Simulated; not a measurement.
# A basis-limit estimate, worked out

The pair of C₂H₃N (SMILES CC#N, atoms 1–6) and SiH₄ (SMILES [SiH4], atoms 7–11), both closed shells, in one local arrangement (a lower one may exist), relaxed at PBE0-D4/def2-TZVP:

```
11
angstrom
C -0.0100 0.0946 -1.4856
C -0.0181 0.2451 -2.9268
N -0.0244 0.3645 -4.0695
H 0.8157 0.6624 -1.0538
H -0.9476 0.4615 -1.0648
H 0.1081 -0.9567 -1.2186
Si 0.0152 -0.1747 2.3694
H 0.1914 -1.5107 1.7444
H 1.1186 0.7173 1.9294
H 0.0322 -0.3046 3.8465
H -1.2813 0.4012 1.9292
```

Both fragments are computed in the basis of the whole pair.

Computed with an electronic-structure code (basis: def2-TZVPPD and def2-QZVPPD); correlated methods freeze the cores.

Energies in eV:

| quantity | pair | first fragment | second fragment |
| --- | --- | --- | --- |
| Hartree–Fock, triple zeta (X = 3) | -11516.84803 | -3591.32458 | -7925.54822 |
| Hartree–Fock, quadruple zeta (X = 4) | -11517.24742 | -3591.47125 | -7925.80076 |
| MP2 correlation, X = 3 | -17.97877 | -14.00425 | -3.92511 |
| MP2 correlation, X = 4 | -19.09191 | -14.86763 | -4.17216 |
| CCSD(T) correlation, X = 3 | -19.97473 | -15.08086 | -4.84260 |

Problem. Work out the interaction energy at the basis limit: extrapolate Hartree–Fock as E(X) = E∞ + A exp(−7.88 √X) and the MP2 correlation as E(X) = E∞ + B X^−2.97 (the exponents that Neese and Valeev fitted for def2-TZVPP and QZVPP, reused here for the diffuse sets), then add CCSD(T) − MP2 in triple zeta.

Solution. Each step is linear, so take the differences first (pair − first fragment − second fragment): Hartree–Fock 0.02477 (X = 3) and 0.02459 (X = 4); MP2 correlation -0.04941 and -0.05212; CCSD(T) correlation -0.05127.
Two points give E∞ = E(4) + w [E(4) − E(3)], with w = 1/(exp(7.88 (2 − √3)) − 1) = 0.1377 for Hartree–Fock and w = 1/((4/3)^2.97 − 1) = 0.7407 for the correlation.
Hartree–Fock: 0.02459 + 0.1377 × (-0.00018) = 0.0246 eV.
MP2 correlation: -0.05212 + 0.7407 × (-0.00271) = -0.0541 eV.
CCSD(T) − MP2: -0.05127 − (-0.04941) = -0.0019 eV.
Sum: 0.0246 + (-0.0541) + (-0.0019) = -0.0314 eV, or -0.72 kcal/mol. Plain CCSD(T) in triple zeta gives -0.0265 eV, so the larger basis shifts the result by -0.0049 eV.

The T1 diagnostic stays at or below 0.013.

For scale, one of the runs: CCSD(T)/def2-TZVPPD, 278 basis functions, launched by `dft run in.yaml --threads 4 --pin off --events-out ev --progress --plain --max-ram 9574MiB`. Time: 38 s of wall clock on 4 CPU threads of an AMD EPYC 9R45; the host was shared. Peak host memory: 7.6 GiB.
